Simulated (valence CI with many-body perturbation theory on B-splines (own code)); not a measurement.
## Level structure of Pa⁵⁸⁺

Calculated by configuration interaction combined with many-body perturbation theory (CI+MBPT): five valence electrons over a frozen Dirac-Fock core [Ar] 3d10, radial functions for each j: 9 s, 9 p, 8 d, 6 f, 3 g, 1 h, with the one-electron correlation potential Σ1 (screened to all orders), the two-electron term Σ2, the three-electron term Σ3, Breit, model QED; selected single and double excitations, second order for the rest (own B-spline code, finite nucleus).

No measured spectrum was set against this ion. As an estimate, large intervals hold to a few tenths of a per cent, small ones and those within an open d or f shell to about a per cent. Among the levels kept, up to 350 cm⁻¹ of a level comes from second order outside the variational space, and about a tenth of that is noise between levels of different J, which matters for small intervals.

Levels 1 to 45 of 49, with energies above the lowest level, (4s^2 4p1/2^2 4p3/2) J=3/2. "Leading %" is the weight of the configuration and term that name the level; weights of strongly mixed levels are sums over their largest components and can fall short. In the jj column 3d3/2^4 stands for four electrons in 3d with j = 3/2.

```
No.  Configuration  Term    J  E (Ry)  Leading %      g                      Leading jj
  1         4s²4p³   ²P°  3/2   0.000         49  1.340      4s^2 4p1/2^2 4p3/2 (100 %)
  2       4s²4p²4d    ²D  3/2  15.899         42  0.784       4s^2 4p1/2^2 4d3/2 (99 %)
  3         4s²4p³   ⁴S°  3/2  20.797         55  1.458       4s^2 4p1/2 4p3/2^2 (99 %)
  4       4s²4p²4d    ²D  5/2  21.024         34  1.198       4s^2 4p1/2^2 4d5/2 (99 %)
  5         4s²4p³   ²D°  5/2  21.322         99  1.191       4s^2 4p1/2 4p3/2^2 (99 %)
  6         4s²4p³   ²P°  1/2  22.007         99  0.654       4s^2 4p1/2 4p3/2^2 (99 %)
  7          4s4p⁴    ⁴P  5/2  31.531         67  1.464       4s 4p1/2^2 4p3/2^2 (96 %)
  8          4s4p⁴    ²S  1/2  33.047         61  2.042       4s 4p1/2^2 4p3/2^2 (94 %)
  9          4s4p⁴    ²P  3/2  33.191         45  1.177       4s 4p1/2^2 4p3/2^2 (90 %)
 10       4s²4p²4d    ⁴F  5/2  36.589         46  0.959   4s^2 4p1/2 4p3/2 4d3/2 (99 %)
 11       4s²4p²4d    ⁴F  3/2  36.672         39  0.897   4s^2 4p1/2 4p3/2 4d3/2 (98 %)
 12       4s²4p²4d    ⁴D  1/2  36.676         80  0.190   4s^2 4p1/2 4p3/2 4d3/2 (99 %)
 13       4s²4p²4d    ²G  7/2  37.143         54  1.021   4s^2 4p1/2 4p3/2 4d3/2 (98 %)
 14       4s²4p²4f   ²F°  5/2  38.478         40  0.847       4s^2 4p1/2^2 4f5/2 (98 %)
 15       4s²4p²4d    ²D  5/2  38.602         37  1.155   4s^2 4p1/2 4p3/2 4d3/2 (96 %)
 16       4s²4p²4d    ²D  3/2  38.806         35  1.193   4s^2 4p1/2 4p3/2 4d3/2 (91 %)
 17       4s²4p²4d    ²P  1/2  38.888         38  1.691   4s^2 4p1/2 4p3/2 4d3/2 (95 %)
 18       4s²4p²4f   ²F°  7/2  40.027         36  1.138       4s^2 4p1/2^2 4f7/2 (98 %)
 19       4s²4p²4d    ⁴D  7/2  40.980         48  1.307  4s^2 4p1/2 4p3/2 4d5/2 (100 %)
 20       4s²4p²4d    ²G  9/2  41.584         64  1.183   4s^2 4p1/2 4p3/2 4d5/2 (99 %)
 21       4s²4p²4d    ²P  3/2  41.642         47  1.338   4s^2 4p1/2 4p3/2 4d5/2 (98 %)
 22       4s²4p²4d    ²F  5/2  41.836         37  1.116   4s^2 4p1/2 4p3/2 4d5/2 (98 %)
 23       4s²4p²4d    ⁴P  5/2  42.833         39  1.284   4s^2 4p1/2 4p3/2 4d5/2 (96 %)
 24         4s²4p³   ²P°  3/2  42.899         51  1.313             4s^2 4p3/2^3 (99 %)
 25       4s²4p²4d    ²F  7/2  42.953         64  1.130   4s^2 4p1/2 4p3/2 4d5/2 (97 %)
 26       4s²4p²4d    ²D  3/2  43.210         60  0.934   4s^2 4p1/2 4p3/2 4d5/2 (98 %)
 27       4s²4p²4d    ²P  1/2  43.354         56  1.213   4s^2 4p1/2 4p3/2 4d5/2 (97 %)
 28        4s4p³4d   ⁴D°  5/2  47.201         29  1.255   4s 4p1/2^2 4p3/2 4d3/2 (97 %)
 29        4s4p³4d   ⁴D°  3/2  47.264         28  1.267   4s 4p1/2^2 4p3/2 4d3/2 (98 %)
 30        4s4p³4d   ⁴P°  1/2  47.291         47  2.349   4s 4p1/2^2 4p3/2 4d3/2 (98 %)
 31        4s4p³4d   ⁴F°  7/2  47.732         23  1.241   4s 4p1/2^2 4p3/2 4d3/2 (94 %)
 32        4s4p³4d   ²D°  3/2  48.641         32  1.003   4s 4p1/2^2 4p3/2 4d3/2 (90 %)
 33        4s4p³4d   ²F°  5/2  49.227         34  0.922   4s 4p1/2^2 4p3/2 4d3/2 (94 %)
 34        4s4p³4d   ⁴D°  1/2  49.249         46  0.545   4s 4p1/2^2 4p3/2 4d3/2 (95 %)
 35        4s4p³4d   ⁴F°  9/2  51.492         50  1.341   4s 4p1/2^2 4p3/2 4d5/2 (98 %)
 36        4s4p³4d   ⁴D°  5/2  52.421         30  1.373   4s 4p1/2^2 4p3/2 4d5/2 (97 %)
 37          4s4p⁴    ⁴P  3/2  52.814         78  1.555         4s 4p1/2 4p3/2^3 (95 %)
 38       4s²4p4d²   ⁴G°  5/2  52.897         49  0.757       4s^2 4p1/2 4d3/2^2 (95 %)
 39        4s4p³4d   ²F°  7/2  52.930         32  1.254   4s 4p1/2^2 4p3/2 4d5/2 (93 %)
 40        4s4p³4d   ²D°  3/2  53.019         36  1.124   4s 4p1/2^2 4p3/2 4d5/2 (92 %)
 41        4s4p³4d   ⁴D°  7/2  53.607         30  1.202   4s 4p1/2^2 4p3/2 4d5/2 (93 %)
 42          4s4p⁴    ²D  5/2  53.686         67  1.307         4s 4p1/2 4p3/2^3 (94 %)
 43        4s4p³4d   ²P°  1/2  54.078         48  0.682   4s 4p1/2^2 4p3/2 4d5/2 (97 %)
 44        4s4p³4d   ²P°  3/2  54.330         29  1.334   4s 4p1/2^2 4p3/2 4d5/2 (92 %)
 45        4s4p³4d   ²D°  5/2  54.565         32  1.097   4s 4p1/2^2 4p3/2 4d5/2 (92 %)
```

The ionisation energy to 4s²4p² ³P0 of the next ion comes out as 3711.5 eV (NIST: 3709 ± 6 eV (theoretical)). All 49 levels together are meant to be complete up to 56.860 Ry.

The calculation behind this took 3.5 min on one thread of Arm Neoverse V2. The host was shared, so the time is rough.
